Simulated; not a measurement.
Program: an electronic-structure code. Geometries: PBE0-D4/def2-TZVP. ΔE: electronic, gas phase. CCSD(T)/CBS adds triple-zeta CCSD(T) − MP2 to the extrapolated MP2 energy (def2 sets, frozen cores). One conformer a species, not always the lowest.

Consider the substitution at a C–C bond: `CC(F)C1=C[SiH2]1` + `OCF` → `FCOC1=C[SiH2]1` + `CCF`.

```json
{"level": "HF/def2-TZVPP", "ΔE (kcal/mol)": "7.3"}
{"level": "CCSD/def2-TZVPP", "ΔE (kcal/mol)": "8.9"}
```

Task: What does CCSD(T)/CBS give? (Estimate.)

Result: The calculation gave: +9.4 kcal/mol. The listed levels differ from it by -2.1, -0.5 kcal/mol.

Largest T1 diagnostic among the species: 0.013.

The D4 term adds +0.8 kcal/mol with B3LYP and +0.4 kcal/mol with PBE0; it sums over pairs of atoms, weighted by their polarisabilities, and B3LYP, whose exchange is more repulsive, gets the larger term. From PBE to PBE0 (25 % exact exchange), in def2-TZVPP and without D4, ΔE moves by +1.1 kcal/mol. In def2-TZVPP, CCSD(T) changes the Hartree–Fock value by +1.4 kcal/mol (the triples alone add −0.2 kcal/mol) and MP2 changes it by +2.3 kcal/mol.

B3LYP here is the variant with VWN-RPA as its local correlation; programs differ in this.

CCSD(T)/CBS has its own doubt, a few kJ/mol and more with outer-core shells, so smaller differences from it don't rank the levels.

Wall times of runs on species here (6 to 13 atoms): PBE0-D4/def2-TZVPP single point (4 runs), 0.9 to 3.2 s each; CCSD(T)/def2-TZVPP single point (4 runs), 7.5 s to 8.1 min each. They ran on 2 to 4 threads of Arm Neoverse V2 or Intel Xeon Platinum 8488C (where recorded). Some hosts were shared, and the program was a development build.
